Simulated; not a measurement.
Program: an electronic-structure code. Geometries: PBE0-D4/def2-TZVP. ΔE: electronic, gas phase. CCSD(T)/CBS adds triple-zeta CCSD(T) − MP2 to the extrapolated MP2 energy (def2 sets, frozen cores). Functionals use def2-TZVPP. B3LYP here is the variant with VWN-RPA as its local correlation; programs differ in this. For Br outer-core shells are correlated without core-valence functions, which leaves a few kJ/mol of doubt a bond. Scalar relativity is left out up to krypton. Each species was taken in one conformer, which may not be the lowest.

Reaction (redistribution): `[SiH3]Br` + `[OH][AlH][CH2]N[SiH3]` → `[SiH3]N[SiH2]Br` + `[CH3][AlH][OH]`

`[SiH3]Br`:

Cartesian coordinates in Å:
```
Si -0.096 0.041 -0.126
Br 1.211 -0.516 1.579
H 0.497 1.215 -0.806
H -1.439 0.372 0.404
H -0.173 -1.112 -1.051
```

`[OH][AlH][CH2]N[SiH3]`:

Z-matrix (Å, degrees):
```
C
Al 1 1.994
N 1 1.467 2 108.1
H 1 1.098 2 107.7 3 -118.2
H 1 1.099 2 112.3 3 124.9
O 2 1.704 1 118.8 3 76.8
H 2 1.582 1 124.1 3 -117.1
Si 3 1.701 1 117.1 2 37.6
H 3 1.009 1 115.8 2 -169.0
H 6 0.955 2 122.8 1 -11.8
H 8 1.484 3 112.7 1 -155.6
H 8 1.518 3 102.2 1 -37.8
H 8 1.491 3 118.3 1 76.1
```

`[SiH3]N[SiH2]Br`:

Z-matrix (Å, degrees):
```
Si
N 1 1.735
H 1 1.483 2 106.5
H 1 1.487 2 112.3 3 119.9
H 1 1.486 2 110.3 3 -119.6
Si 2 1.708 1 127.2 3 -15.1
H 2 1.011 1 116.1 3 179.1
Br 6 2.235 2 113.3 1 -82.8
H 6 1.479 2 109.7 1 159.3
H 6 1.477 2 109.0 1 35.1
```

`[CH3][AlH][OH]`:

Cartesian coordinates in Å:
```
C -1.201 -0.269 -0.302
Al 0.714 -0.003 -0.132
O 1.279 0.773 1.272
H -1.597 0.273 -1.167
H -1.740 0.071 0.585
H -1.441 -1.325 -0.463
H 1.779 -0.461 -1.219
H 2.207 0.942 1.426
```

Task: Is it downhill or uphill in electronic energy at CCSD(T)/CBS, and by how much? (Estimate.)

Result: Computed: Downhill: ΔE = -1.76 eV.

Task: What do these levels give: B3LYP-D4, B3LYP, HF/def2-TZVPP, SCS-MP2/def2-TZVPP, SCS-MP2/def2-QZVPP, HF/CBS(def2)? (Best estimate.)

Result: the program gave: B3LYP-D4 -1.74, B3LYP -1.76, HF/def2-TZVPP -1.87, SCS-MP2/def2-TZVPP -1.79, SCS-MP2/def2-QZVPP -1.80, HF/CBS(def2) -1.87 eV.

Largest T1 diagnostic among the species: 0.012.

In def2-TZVPP, CCSD(T) changes the Hartree–Fock value by +0.12 eV (the triples alone add +0.02 eV) and MP2 changes it by +0.05 eV. From PBE to PBE0 (25 % exact exchange), in def2-TZVPP and without D4, ΔE moves by −0.04 eV.

Wall times of runs on species here (5 to 13 atoms): PBE0-D4/def2-TZVPP single point (4 runs), 0.9 to 4.6 s each on 2 to 4 threads; B3LYP-D4/def2-TZVPP single point (4 runs), 1.2 to 7.5 s each on 2 to 4 threads; MP2/def2-QZVPP single point (3 runs), 18 to 38 s each on 2 to 4 threads; CCSD(T)/def2-TZVPP single point (4 runs), 6.5 s to 4.9 min each on 2 to 4 threads; CCSD(T)/def2-QZVPP single point, 89 s on 4 threads; PBE0-D4/def2-TZVP vibrational analysis (3 runs), 20 s to 2 min each on 2 to 4 threads. They ran on Arm Neoverse V1 or Intel Xeon Platinum 8488C (where recorded). Some hosts were shared, and the program was a development build.
